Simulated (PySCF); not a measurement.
# From a computed spectrum to the compound

A species of 7 atoms with charge 0 has these harmonic modes (PBE0, small Gaussian bases with core potentials, PySCF 2.14.0):

```tsv
cm⁻¹	km/mol	symmetry
58	11.7	e'
58	11.7	e'
69	17.6	a2''
214	0.0	e''
214	0.0	e''
224	0.0	a2'
285	19.5	e'
285	19.5	e'
292	2.9	a2''
384	0.0	a1'
410	45.7	e'
410	45.7	e'
2339	47.5	e'
2339	47.5	e'
2340	0.0	a1'
```

Q: Which species is it, and in which structure?

A: Tl(CN)3 (singlet):
```xyz
7

Tl    0.0000    0.0000    0.0000
C    -1.0632    0.0000    1.8415
N    -1.6432    0.0000    2.8462
C    -1.0632    0.0000   -1.8415
N    -1.6432    0.0000   -2.8462
C     2.1264    0.0000    0.0000
N     3.2865    0.0000    0.0000
```
Ideal gas at 298.15 K and 1 bar: S = 398.1 J/(mol K), Cp = 120.5 J/(mol K), H − H(0 K) = 26.4 kJ/mol (rigid rotor, harmonic modes, spin degeneracy alone; the modes under 60 cm⁻¹ make these uncertain). 
 This is one of several that fit.

Time and hardware: the PySCF run behind this (7 atoms in its input) took 38 s on 2 threads of Arm Neoverse V1. The host was shared, so the time is rough.
